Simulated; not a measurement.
Relaxation of [HfCl3(OH)]+ (start shape: trigonal monopyramidal, O at the apex). Method: PBE/def2-TZVP with def2 ECPs, unrestricted.

Input:
```yaml
crystal:
  periodic: [false, false, false]
  atoms:
    - { symbol: Hf, position_ang: [0.0494, 0.114, -0.7125] }
    - { symbol: Cl, position_ang: [-1.0732, -1.8304, -0.7125] }
    - { symbol: Cl, position_ang: [-1.0711, 2.0548, -0.7125] }
    - { symbol: Cl, position_ang: [2.2942, 0.114, -0.7125] }
    - { symbol: O, position_ang: [0.0494, 0.114, 1.1191] }
    - { symbol: H, position_ang: [-0.2489, -0.5665, 1.7307] }
basis:
  gaussian: { orbitals: def2-TZVP }
hamiltonian:
  xc: pbe
total_charge: 1
magnetization:
  spin_polarized: true
  initial_magnetization: 1
relax:
  f_tol: 0.004
  max_steps: 150
  escape_saddle: false
```

Output:

```
[...]
integrals: 0.14 GiB planned
1308 factors; their error is unknown
mean field: 0.97 GiB planned
mean field -40921.39053544 eV, -1503.8333646627 hartree, gradient 1.2e-6 eV, S^2 0.753336; 0 other end points of the search recorded, 0 dependent functions left out
the calculation of the forces begins
reference -40921.39058105 eV, -1503.8333663387 hartree; 36, 35 occupied and 152, 153 virtual orbitals, 1308 factors
relax step   6: F+E_penalty+E_count = -40921.39053544 eV  Δ(F+E_penalty+E_count) = -6.119e-2 eV  max|allowed force component| = 6.640e-1 eV/Å  Δτ_max = 0.2000 Å  (105 SCF iters, accepted)
these checks for a lower state are left out or cut short: starts, cluster_reference, orbital_swaps, neighbouring_geometries, increment
integrals: 0.14 GiB planned
1308 factors; their error is unknown
mean field: 0.97 GiB planned
mean field evaluation 192: about -40921.3447 eV, gradient 3.6e-4 eV
mean field -40921.34474885 eV, -1503.8316820364 hartree, gradient 7.1e-6 eV, S^2 0.753423; 0 other end points of the search recorded, 0 dependent functions left out
the calculation of the forces begins
reference -40921.34479474 eV, -1503.8316837230 hartree; 36, 35 occupied and 152, 153 virtual orbitals, 1308 factors
relax step   7: F+E_penalty+E_count = -40921.34474885 eV  Δ(F+E_penalty+E_count) = +4.579e-2 eV  max|allowed force component| = 2.461e0 eV/Å  Δτ_max = 0.1961 Å  (79 SCF iters, rejected (line search))
these checks for a lower state are left out or cut short: starts, cluster_reference, orbital_swaps, neighbouring_geometries, increment
integrals: 0.14 GiB planned
1308 factors; their error is unknown
mean field: 0.97 GiB planned
mean field -40921.41087034 eV, -1503.8341119565 hartree, gradient 2.7e-6 eV, S^2 0.753383; 0 other end points of the search recorded, 0 dependent functions left out
the calculation of the forces begins
reference -40921.41091605 eV, -1503.8341136362 hartree; 36, 35 occupied and 152, 153 virtual orbitals, 1308 factors
relax step   8: F+E_penalty+E_count = -40921.41087034 eV  Δ(F+E_penalty+E_count) = -2.033e-2 eV  max|allowed force component| = 3.356e-1 eV/Å  Δτ_max = 0.0976 Å  (85 SCF iters, accepted)
these checks for a lower state are left out or cut short: starts, cluster_reference, orbital_swaps, neighbouring_geometries, increment
integrals: 0.14 GiB planned
1308 factors; their error is unknown
mean field: 0.97 GiB planned
mean field evaluation 224: about -40921.4150 eV, gradient 8.0e-5 eV
mean field -40921.41497023 eV, -1503.8342626247 hartree, gradient 8.0e-6 eV, S^2 0.753437; 0 other end points of the search recorded, 0 dependent functions left out
the calculation of the forces begins
reference -40921.41501599 eV, -1503.8342643061 hartree; 36, 35 occupied and 152, 153 virtual orbitals, 1308 factors
relax step   9: F+E_penalty+E_count = -40921.41497023 eV  Δ(F+E_penalty+E_count) = -4.100e-3 eV  max|allowed force component| = 8.997e-2 eV/Å  Δτ_max = 0.0997 Å  (78 SCF iters, accepted)
these checks for a lower state are left out or cut short: starts, cluster_reference, orbital_swaps, neighbouring_geometries, increment
integrals: 0.14 GiB planned
1308 factors; their error is unknown
mean field: 0.97 GiB planned
mean field -40921.41503009 eV, -1503.8342648246 hartree, gradient 2.8e-6 eV, S^2 0.753422; 0 other end points of the search recorded, 0 dependent functions left out
the calculation of the forces begins
reference -40921.41507584 eV, -1503.8342665059 hartree; 36, 35 occupied and 152, 153 virtual orbitals, 1308 factors
relax step  10: F+E_penalty+E_count = -40921.41503009 eV  Δ(F+E_penalty+E_count) = -5.986e-5 eV  max|allowed force component| = 9.309e-2 eV/Å  Δτ_max = 0.0769 Å  (80 SCF iters, accepted)
these checks for a lower state are left out or cut short: starts, cluster_reference, orbital_swaps, neighbouring_geometries, increment
integrals: 0.14 GiB planned
1308 factors; their error is unknown
mean field: 0.97 GiB planned
mean field evaluation 256: about -40921.4163 eV, gradient 1.6e-4 eV
mean field -40921.41628287 eV, -1503.8343108632 hartree, gradient 7.8e-6 eV, S^2 0.753422; 0 other end points of the search recorded, 0 dependent functions left out
the calculation of the forces begins
reference -40921.41632862 eV, -1503.8343125446 hartree; 36, 35 occupied and 152, 153 virtual orbitals, 1308 factors
relax step  11: F+E_penalty+E_count = -40921.41628287 eV  Δ(F+E_penalty+E_count) = -1.253e-3 eV  max|allowed force component| = 5.748e-3 eV/Å  Δτ_max = 0.0380 Å  (75 SCF iters, accepted)
these checks for a lower state are left out or cut short: starts, cluster_reference, orbital_swaps, neighbouring_geometries, increment
integrals: 0.14 GiB planned
1308 factors; their error is unknown
mean field: 0.97 GiB planned
mean field -40921.41629833 eV, -1503.8343114316 hartree, gradient 1.1e-6 eV, S^2 0.753420; 0 other end points of the search recorded, 0 dependent functions left out
the calculation of the forces begins
reference -40921.41634409 eV, -1503.8343131129 hartree; 36, 35 occupied and 152, 153 virtual orbitals, 1308 factors
relax step  12: F+E_penalty+E_count = -40921.41629833 eV  Δ(F+E_penalty+E_count) = -1.547e-5 eV  max|allowed force component| = 3.426e-3 eV/Å  Δτ_max = 0.0030 Å  (81 SCF iters, accepted)
these checks for a lower state are left out or cut short: starts, cluster_reference, orbital_swaps, neighbouring_geometries, increment
integrals: 0.14 GiB planned
1308 factors; their error is unknown
mean field: 0.97 GiB planned
mean field evaluation 288: about -40921.4163 eV, gradient 3.4e-4 eV
mean field -40921.41631553 eV, -1503.8343120634 hartree, gradient 3.1e-6 eV, S^2 0.753418; 0 other end points of the search recorded, 0 dependent functions left out
the calculation of the forces begins
reference -40921.41636128 eV, -1503.8343137447 hartree; 36, 35 occupied and 152, 153 virtual orbitals, 1308 factors
relax step  13: F+E_penalty+E_count = -40921.41631553 eV  Δ(F+E_penalty+E_count) = -1.719e-5 eV  max|allowed force component| = 4.647e-3 eV/Å  Δτ_max = 0.0079 Å  (80 SCF iters, accepted)
these checks for a lower state are left out or cut short: starts, cluster_reference, orbital_swaps, neighbouring_geometries, increment
integrals: 0.14 GiB planned
1308 factors; their error is unknown
mean field: 0.97 GiB planned
mean field -40921.41618630 eV, -1503.8343073146 hartree, gradient 2.3e-6 eV, S^2 0.753414; 0 other end points of the search recorded, 0 dependent functions left out
the calculation of the forces begins
reference -40921.41623206 eV, -1503.8343089960 hartree; 36, 35 occupied and 152, 153 virtual orbitals, 1308 factors
relax step  14: F+E_penalty+E_count = -40921.41618630 eV  Δ(F+E_penalty+E_count) = +1.292e-4 eV  max|allowed force component| = 5.172e-2 eV/Å  Δτ_max = 0.0031 Å  (80 SCF iters, rejected (line search))
these checks for a lower state are left out or cut short: starts, cluster_reference, orbital_swaps, neighbouring_geometries, increment
integrals: 0.14 GiB planned
1308 factors; their error is unknown
mean field: 0.97 GiB planned
mean field evaluation 320: about -40921.4163 eV, gradient 8.2e-5 eV
mean field -40921.41631857 eV, -1503.8343121754 hartree, gradient 8.0e-6 eV, S^2 0.753419; 0 other end points of the search recorded, 0 dependent functions left out
the calculation of the forces begins
reference -40921.41636433 eV, -1503.8343138568 hartree; 36, 35 occupied and 152, 153 virtual orbitals, 1308 factors
relax step  15: F+E_penalty+E_count = -40921.41631857 eV  Δ(F+E_penalty+E_count) = -3.048e-6 eV  max|allowed force component| = 1.063e-3 eV/Å  Δτ_max = 0.0016 Å  (77 SCF iters, accepted)
integrals: 0.14 GiB planned
1308 factors; their error is unknown
mean field: 0.97 GiB planned
mean field evaluation 352: about -40921.4163 eV, gradient 2.9e-3 eV
mean field evaluation 384: about -40921.0619 eV, gradient 4.1e0 eV
mean field evaluation 416: about -40921.3311 eV, gradient 1.9e0 eV
mean field -40921.41631857 eV, -1503.8343121754 hartree, gradient 8.0e-6 eV, S^2 0.753419; 11 other end points of the search recorded, 0 dependent functions left out
the calculation of the forces begins
reference -40921.41636433 eV, -1503.8343138568 hartree; 36, 35 occupied and 152, 153 virtual orbitals, 1308 factors
Total energy: -40921.41636433 eV, -1503.8343138568 hartree
Atom 0 at     0.033413     0.068917    -0.339046 Å, force     0.000546    -0.000820     0.000504 eV/Å
Atom 1 at    -1.008979    -1.719130    -1.501193 Å, force     0.000013     0.000532     0.000304 eV/Å
Atom 2 at    -1.157892     1.989774    -1.061692 Å, force     0.000126    -0.000325     0.000255 eV/Å
Atom 3 at     2.276918     0.008399    -1.110097 Å, force    -0.000258     0.000247    -0.000226 eV/Å
Atom 4 at    -0.046462    -0.116842     1.524377 Å, force    -0.000110     0.000231     0.000226 eV/Å
Atom 5 at    -0.097198    -0.231218     2.487452 Å, force    -0.000317     0.000135    -0.001063 eV/Å
Dipole moment:    -0.021695    -0.049021     0.409640 e Å
```

Vibrations at the relaxed geometry, end of the output:

```
mean field -40921.41614845 eV, -1503.8343059236 hartree, gradient 9.2e-6 eV, S^2 0.753421; 0 other end points of the search recorded, 0 dependent functions left out
the calculation of the forces begins
reference -40921.41619421 eV, -1503.8343076049 hartree; 36, 35 occupied and 152, 153 virtual orbitals, 1308 factors
Total energy: -40921.41634283 eV, -1503.8343130669 hartree
Atom 0 at     0.033413     0.068917    -0.339046 Å, force     0.000397    -0.000636     0.001385 eV/Å
Atom 1 at    -1.008979    -1.719130    -1.501193 Å, force     0.000108     0.000577    -0.000051 eV/Å
Atom 2 at    -1.157892     1.989774    -1.061692 Å, force    -0.000018    -0.000346    -0.000026 eV/Å
Atom 3 at     2.276918     0.008399    -1.110097 Å, force    -0.000081     0.000050    -0.000581 eV/Å
Atom 4 at    -0.046462    -0.116842     1.524377 Å, force    -0.000094     0.000216     0.000335 eV/Å
Atom 5 at    -0.097198    -0.231218     2.487452 Å, force    -0.000312     0.000138    -0.001061 eV/Å
Dipole moment:    -0.021696    -0.049023     0.409639 e Å
Vibrations: 29.80 58.38 75.52 112.04 127.58 286.15 287.71 325.85 369.01 374.75 664.68 3750.67 cm⁻¹, zero-point energy 0.400601 eV
```

Outcome: the intended bonds are there, in a shape that is tetrahedral; minimum. Spin–orbit coupling is left out, which matters for heavy atoms. The multiplicity was held at 2; other spin states were not compared, and one may lie lower. <S²> = 0.75. Bonds are judged by distance (1.2 times the sum of covalent radii, 1.32 for bridging hydrogen, 1.5 where pieces are held stiffly; atoms across a flat four-ring of two O, N, S or halogen bridges, and doubly bridged s-block atoms, are not joined).
